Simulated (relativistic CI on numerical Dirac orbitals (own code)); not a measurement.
## Ts81+: q coefficients and field-shift factors

Computed by Dirac-Coulomb-Breit CI, KLI orbitals optimised for each configuration, derivatives by finite differences, unscaled Slater integrals, QED left out (own radial code, finite nucleus).

Configurations in the expansion (outside the closed core [Ar] 3d10): 4s²4p⁶, 4s²4p⁵4d, 4s²4p⁴4d², 4s²4p⁵4f, 4s4p⁶4d, 4s²4p⁴4f², 4s4p⁶4f, 4s²4p⁴4d4f. Levels of other configurations are missing.

With x = (α/α₀)² − 1 an excitation energy changes as ω = ω₀ + qx; K = 2q/ω₀ is the relative enhancement. Terms are leading LS components, so labels can repeat. The field-shift factor is F = δν/δ⟨r²⟩ for the transition from the lowest level.

Lowest level 4s²4p⁶ ¹S0.

| Level | ω₀ (cm⁻¹) | q (cm⁻¹) | K | F (GHz/fm²) |
| --- | --- | --- | --- | --- |
| 4s²4p⁵4d ³P°0 | 2578160 | 253400 | 0.197 | 876 |
| 4s²4p⁵4d ³P°1 | 2675133 | 265700 | 0.199 | 893 |
| 4s²4p⁵4d ³F°3 | 2691058 | 251900 | 0.187 | 869 |
| 4s²4p⁵4d ³D°2 | 2713285 | 255700 | 0.188 | 886 |
| 4s²4p⁵4d ³F°4 | 4287111 | 1.996e+06 | 0.931 | 1590 |
| 4s²4p⁵4d ¹D°2 | 4322232 | 2e+06 | 0.925 | 1610 |
| 4s²4p⁵4d ³D°3 | 4400601 | 2.001e+06 | 0.909 | 1630 |
| 4s²4p⁵4d ¹P°1 | 4672576 | 2.029e+06 | 0.868 | 1580 |
| 4s²4p⁴4d² ⁵D0 | 5198172 | 533500 | 0.205 | 1710 |
| 4s²4p⁴4d² ⁵D1 | 5278033 | 546000 | 0.207 | 1690 |
| 4s²4p⁴4d² ³F3 | 5288275 | 532400 | 0.201 | 1720 |
| 4s²4p⁴4d² ³F2 | 5316271 | 550400 | 0.207 | 1690 |
| 4s²4p⁴4d² ³G4 | 5331033 | 530800 | 0.199 | 1730 |

At this charge energies of transitions that change n are usually good to better than 1 %, and those within a shell (Δn = 0) to a few per cent.
